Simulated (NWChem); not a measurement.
```json
[
 {"": "A", "SMILES": "[NH2][Ge][SiH3]", "formula": "GeSiNH5, singlet", "geometry optimised at": "PBE0/def2-SVP"},
 {"": "B", "SMILES": "O[Si]Br", "formula": "SiHOBr, singlet", "geometry optimised at": "PBE0/def2-SVP"},
 {"": "C", "SMILES": "O[Si]F", "formula": "SiHOF, singlet", "geometry optimised at": "PBE0/def2-SVP"},
 {"": "D", "SMILES": "I[Si]O", "formula": "SiHOI, singlet", "geometry optimised at": "PBE0/def2-SVP"}
]
```

Problem. Rank by lowest singlet excitation energy, lowest first, as NWChem gives it at B3LYP/def2-SVPD, TDA; def2 core potentials past Kr. Flexible species stand in one conformer each, which need not be the lowest.

Solution. A (2.89 eV), D (3.60 eV), B (4.19 eV), C (5.78 eV)
